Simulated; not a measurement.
Reactions of `O[C](=S)[GaH][F]`.

Computed with an electronic-structure code on PBE0-D4/def2-TZVP structures; ΔE is electronic, products minus reactants. CCSD(T)/CBS adds triple-zeta CCSD(T) − MP2 to the extrapolated MP2 energy (def2 sets, frozen cores). This one scheme is used for every species, atoms too. For atomizations the MP2-based limit and the directly extrapolated one differ by several kJ/mol either way, and by 10 to 25 for some Ge, Se and Sn compounds, so smaller differences from it don't rank the levels. DFT in def2-TZVPP. B3LYP here is the variant with VWN-RPA as its local correlation; programs differ in this. No spin–orbit coupling; open shells (•) take unrestricted orbitals. Spin–orbit coupling would lower the free atoms: a little for C, F, O, S; clearly for Ga. def2 core potentials past Kr. For Ga, I, Se outer-core shells are correlated without core-valence functions, so the limit isn't a true one: a few kJ/mol of doubt a bond, and 10 to 20 or more in all where bonds break to atoms. Scalar relativity is left out up to krypton. One conformer a species, not always the lowest. Close contacts that the SMILES don't draw, and that count in the energies: Ga···O 2.12 Å in `OC[O][GaH][F]`; Ga···F 2.19 Å in `FC[O][GaH][F]`.

| reaction | MP2/CBS(def2) (kJ/mol) | B3LYP-D4 (kJ/mol) | ωB97X-V (kJ/mol) | HF/CBS(def2) (kJ/mol) | CCSD(T)/CBS(def2) (kJ/mol) |
| --- | --- | --- | --- | --- | --- |
| `O[C](=S)[GaH][F]` + `OCO` → `OC[O][GaH][F]` + `OC=S` | -67 | -61 | -69 | -75 | -67 |
| `O[C](=S)[GaH][F]` + H₂Se → `OC(=S)[SeH]` + `[F][GaH2]` | 23 | 22 | 25 | 29 | 32 |
| `O[C](=S)[GaH][F]` + `C#CS` → `C#C[S][GaH][F]` + `OC=S` | -72 | -71 | -68 | -79 | -68 |
| `O[C](=S)[GaH][F]` + HI → `[F][GaH][I]` + `OC=S` | -116 | -111 | -111 | -135 | -111 |
| `O[C](=S)[GaH][F]` + NH₃ → `NC(O)=S` + `[F][GaH2]` | -11 | -25 | -33 | -50 | -10 |
| `O[C](=S)[GaH][F]` + `OCF` → `FC[O][GaH][F]` + `OC=S` | -46 | -44 | -50 | -60 | -45 |
| `O[C](=S)[GaH][F]` + `CSS` → `CS[S][GaH][F]` + `OC=S` | -69 | -71 | -65 | -72 | -66 |
| `O[C](=S)[GaH][F]` + `COCO` → `OC[O][GaH][F]` + `CC(O)=S` | -166 | -148 | -159 | -163 | -159 |
| `O[C](=S)[GaH][F]` → C• + F• + Ga• + 2 H• + O• + S• | 2534 | 2395 | 2431 | 1577 | 2430 |
| `O[C](=S)[GaH][F]` + HCl → `[F][GaH][Cl]` + `OC=S` | -98 | -100 | -103 | -128 | -96 |

Largest T1 diagnostic: 0.018, for `OC=S`.

Wall times of runs on species here (2 to 10 atoms): PBE0-D4/def2-TZVPP single point (21 runs), 0.2 to 3.6 s each on 2 to 4 threads; B3LYP-D4/def2-TZVPP single point (21 runs), 0.25 to 5 s each on 2 to 4 threads; wB97X-V/def2-TZVPP single point (21 runs), 0.6 to 9.5 s each on 2 to 4 threads; PBE0-D4/def2-TZVP relaxation (21 runs), 0.65 to 92 s each on 2 to 4 threads; CCSD(T)/def2-TZVPP single point (21 runs), 0.25 s to 2.9 min each on 2 to 4 threads, plus one NVIDIA H100 GPU for one of the runs; PBE0-D4/def2-TZVP vibrational analysis (19 runs), 1.5 s to 2.3 min each on 2 to 4 threads. They ran on various AMD EPYC, Arm Neoverse and Intel Xeon processors (where recorded). Some hosts and some GPUs were shared, so the times are rough. The program was a development build.
